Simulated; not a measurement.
The tellurium ion Te+, configuration [Kr] 4d10 5s2 5p2 6p1 (not the ground configuration). Method: Dirac Kohn-Sham, LDA (Slater exchange, Perdew-Wang correlation), spin-unpolarised, spherical densities, finite nucleus; open shells fill j = l - 1/2 first; Fermi nuclear charge, rms radius 4.7423 fm; computed with a radial shooting solver on a logarithmic mesh with Libxc functionals.

X-ray form factor f0, the Fourier transform of the density (f0(0) = 51):

| sin(theta)/lambda (1/angstrom) | f0 (electrons) |
|---|---|
| 0.05 | 49.734 |
| 0.1 | 47.310 |
| 0.15 | 44.658 |
| 0.2 | 41.778 |
| 0.25 | 38.892 |
| 0.3 | 36.179 |
| 0.4 | 31.405 |
| 0.5 | 27.442 |
| 0.6 | 24.244 |
| 0.8 | 19.815 |
| 1 | 16.989 |
| 1.25 | 14.218 |
| 1.5 | 11.724 |
| 2 | 7.943 |

Run time: the run behind this took 0.14 s of wall time on one thread of Arm Neoverse V2. The host was shared, so the time is rough.
